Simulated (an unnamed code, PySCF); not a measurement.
Species: C3H7F, net charge 0, singlet state. SMILES: CCCF
Geometry: optimised at B3LYP-D3(BJ)/def2-TZVP (unnamed code).

Quantity: vertical triplet-singlet gap, E(triplet) - E(singlet), in eV. Conventions: valence correlation only; non-relativistic; 6-311+G** with 5d; dispersion terms only where a functional's name holds one; UHF or UKS for open shells; 6-31G* and kin with 6d, 5d where marked; spin-orbit terms left out; each state is the SCF solution reached for its charge and spin. Ab initio and DFT rows: single points at B3LYP-D3(BJ) geometries (unnamed code). Levels can end on unlike triplets.

```tsv
level	program	vertical triplet-singlet gap, E(triplet) - E(singlet) (eV)
HF/6-31G*	unnamed code	10.36
PBE/6-31G*	unnamed code	9.11
B3LYP/3-21G	unnamed code	9.77
B3LYP/6-31G*	unnamed code	9.69
M06-2X/6-31G* (5d)	PySCF	10.20
MP2/6-311+G**	unnamed code	9.37
PBE0/def2-TZVPD	unnamed code	8.53
wB97M-V/def2-TZVPD	unnamed code	8.98
```

No value to compare with is used here. The 6 habitual levels span 9.11 (PBE/6-31G*) to 10.36 eV (HF/6-31G*); PBE0/def2-TZVPD gives 8.53.

The levels are drawn from those run, B3LYP/6-31G* more often than the rest, none by its result; left out are runs that failed, that the program found above a lower state of the same kind, or whose <S^2> lies over 0.5 above the pure value.
